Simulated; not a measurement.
## Nudged elastic band run: ClGaH3

Input file:

```yaml
crystal:
  periodic: [false, false, false]
  atoms:
    - { symbol: Ga, position_ang: [0.004454, 0.000366, -0.248888] }
    - { symbol: Cl, position_ang: [0.027136, -0.002404, 1.907959] }
    - { symbol: H, position_ang: [1.407218, 0.000296, -0.927744] }
    - { symbol: H, position_ang: [-1.412241, 0.000307, -0.898155] }
    - { symbol: H, position_ang: [-0.026567, 0.001435, 5.246828] }
magnetization:
  spin_polarized: true
  initial_magnetization: 1
basis:
  gaussian: { orbitals: def2-SVP }
hamiltonian:
  xc: pbe0
  dispersion: d4
neb:
  order_check: false
  images: 9
  f_tol: 0.05
  max_iterations: 50
  final_atoms:
    - { symbol: Ga, position_ang: [-0.00060571, 0.00013746, -0.44350207] }
    - { symbol: Cl, position_ang: [0.00108438, -0.00040903, 3.36058152] }
    - { symbol: H, position_ang: [1.38195171, 0.00023418, -1.24344922] }
    - { symbol: H, position_ang: [-1.38382705, 0.00024151, -1.24230177] }
    - { symbol: H, position_ang: [0.00139666, -0.00020412, 4.64867153] }
  initial_path:
    images:
      - { positions_ang: [[0.004454, 0.000366, -0.248888], [0.027136, -0.002404, 1.907959], [1.407218, 0.000296, -0.927744], [-1.412241, 0.000307, -0.898155], [-0.026567, 0.001435, 5.246828]] }
      - { positions_ang: [[0.00355389, 0.00029716, -0.1991104], [0.0217223, -0.00192952, 2.0243672], [1.3976779, 0.0002434, -0.89920765], [-1.4017293, 0.00025444, -0.87551154], [-0.0212248, 0.00113452, 5.0294624]] }
      - { positions_ang: [[0.00265379, 0.00022831, -0.1493328], [0.01630861, -0.00145504, 2.1407754], [1.3881378, 0.0001908, -0.87067131], [-1.3912176, 0.00020189, -0.85286809], [-0.0158826, 0.00083404, 4.8120968]] }
      - { positions_ang: [[0.00175368, 0.00015947, -0.0995552], [0.01089491, -0.00098056, 2.2571836], [1.3785977, 0.0001382, -0.84213496], [-1.38070589, 0.00014933, -0.83022463], [-0.0105404, 0.00053356, 4.5947312]] }
      - { positions_ang: [[0.00085357, 9.063e-05, -0.0497776], [0.00548121, -0.00050608, 2.3735918], [1.3690576, 8.56e-05, -0.81359862], [-1.37019419, 9.678e-05, -0.80758118], [-0.00519819, 0.00023308, 4.3773656]] }
      - { positions_ang: [[-4.654e-05, 2.178e-05, 0.0], [6.751e-05, -3.16e-05, 2.49], [1.35951751, 3.3e-05, -0.78506227], [-1.35968249, 4.422e-05, -0.78493772], [0.00014401, -6.741e-05, 4.16]] }
      - { positions_ang: [[-0.00015837, 4.492e-05, -0.08870041], [0.00027089, -0.00010709, 2.6641163], [1.36400435, 7.324e-05, -0.87673966], [-1.3645114, 8.368e-05, -0.87641053], [0.00039454, -9.475e-05, 4.2577343]] }
      - { positions_ang: [[-0.0002702, 6.805e-05, -0.17740083], [0.00047426, -0.00018257, 2.83823261], [1.36849119, 0.00011347, -0.96841705], [-1.36934031, 0.00012314, -0.96788334], [0.00064507, -0.00012209, 4.35546861]] }
      - { positions_ang: [[-0.00038204, 9.119e-05, -0.26610124], [0.00067764, -0.00025806, 3.01234891], [1.37297803, 0.00015371, -1.06009444], [-1.37416922, 0.0001626, -1.05935615], [0.0008956, -0.00014943, 4.45320292]] }
      - { positions_ang: [[-0.00049387, 0.00011433, -0.35480165], [0.00088101, -0.00033355, 3.18646522], [1.37746487, 0.00019394, -1.15177183], [-1.37899814, 0.00020205, -1.15082896], [0.00114613, -0.00017677, 4.55093722]] }
      - { positions_ang: [[-0.00060571, 0.00013746, -0.44350207], [0.00108438, -0.00040903, 3.36058152], [1.38195171, 0.00023418, -1.24344922], [-1.38382705, 0.00024151, -1.24230177], [0.00139666, -0.00020412, 4.64867153]] }
```

Launched with:

```bash
$ dft run input.yaml --threads 1 --pin off --max-ram 2048MiB --backend cpu --events-out ev --progress --plain --runs-dir out
```

Output, in part (warnings, iteration lines, the closing report on the highest movable image, with atoms numbered from 0):

```
NEB end point (image 0): max|allowed force component| = 8.050e-3 eV/Å (the criterion of neb.relax_end_points is 1.000e-2)
NEB end point (image 10): max|allowed force component| = 3.796e-3 eV/Å (the criterion of neb.relax_end_points is 1.000e-2)
NEB iter   1: max|band force component| = 3.283e0 eV/Å  barrier→ = 0.8724 eV  barrier← = 0.6135 eV  Δτ_max = 0.1913 Å  (303 SCF iters)
NEB iter   2: max|band force component| = 1.797e0 eV/Å  barrier→ = 0.6312 eV  barrier← = 0.3722 eV  Δτ_max = 0.2000 Å  (272 SCF iters)
NEB iter   3: max|band force component| = 7.779e0 eV/Å  barrier→ = 1.0014 eV  barrier← = 0.7425 eV  Δτ_max = 0.0991 Å  (257 SCF iters)
NEB iter   4: max|band force component| = 1.098e0 eV/Å  barrier→ = 0.6678 eV  barrier← = 0.4089 eV  Δτ_max = 0.0684 Å  (262 SCF iters)
NEB iter   5: max|band force component| = 4.511e-1 eV/Å  barrier→ = 0.6633 eV  barrier← = 0.4044 eV  CI = image 5  Δτ_max = 0.0219 Å  (239 SCF iters)
NEB iter   6: max|band force component| = 1.022e-1 eV/Å  barrier→ = 0.6671 eV  barrier← = 0.4081 eV  CI = image 5  Δτ_max = 0.0075 Å  (243 SCF iters)
NEB iter   7: max|band force component| = 8.355e-3 eV/Å  barrier→ = 0.6671 eV  barrier← = 0.4081 eV  CI = image 5  Δτ_max = 0.0000 Å  (493 SCF iters)
Total energy: -64925.58540203 eV, -2385.9712553821 hartree
Atom 0 at    -0.000327     0.000058     0.027426 Å, force     0.000412     0.000037    -0.003426 eV/Å
Atom 1 at    -0.000206     0.000019     2.463427 Å, force    -0.000219     0.000051    -0.000874 eV/Å
Atom 2 at     1.402972     0.000007    -0.697126 Å, force    -0.002957    -0.000024     0.001752 eV/Å
Atom 3 at    -1.402970     0.000019    -0.698417 Å, force     0.002789    -0.000024     0.002116 eV/Å
Atom 4 at     0.000532    -0.000102     3.984689 Å, force    -0.000023    -0.000041     0.000433 eV/Å
Dipole moment:    -0.000063     0.000003    -0.204626 e Å
```

The run converged. A vibrational analysis at the climbing image gives 2 clearly imaginary modes (522i, 343i cm⁻¹): a point of higher order. A lower path may pass nearby, or the ends, which weren't checked, may share the extra mode.

Final band (atoms are numbered from 1 in the order of the input):

| image | path coordinate (Å) | energy (eV) | Ga1–Cl2 (Å) | Cl2–H5 (Å) |
| --- | --- | --- | --- | --- |
| 0 | 0.00 | 0.00 | 2.16 | 3.34 |
| 1 | 0.30 | 0.00 | 2.16 | 3.00 |
| 2 | 0.61 | 0.02 | 2.15 | 2.67 |
| 3 | 0.91 | 0.09 | 2.15 | 2.33 |
| 4 | 1.21 | 0.29 | 2.20 | 1.94 |
| 5 | 1.52 | 0.67 | 2.44 | 1.52 |
| 6 | 1.81 | 0.47 | 2.77 | 1.33 |
| 7 | 2.10 | 0.35 | 3.03 | 1.30 |
| 8 | 2.40 | 0.29 | 3.28 | 1.29 |
| 9 | 2.69 | 0.26 | 3.54 | 1.29 |
| 10 | 2.98 | 0.26 | 3.80 | 1.29 |

Time of the run: 5.4 min on 1 thread of AMD EPYC 7R43 64-Core Processor (Zen 3) (shared host), peak memory 0.19 GiB.
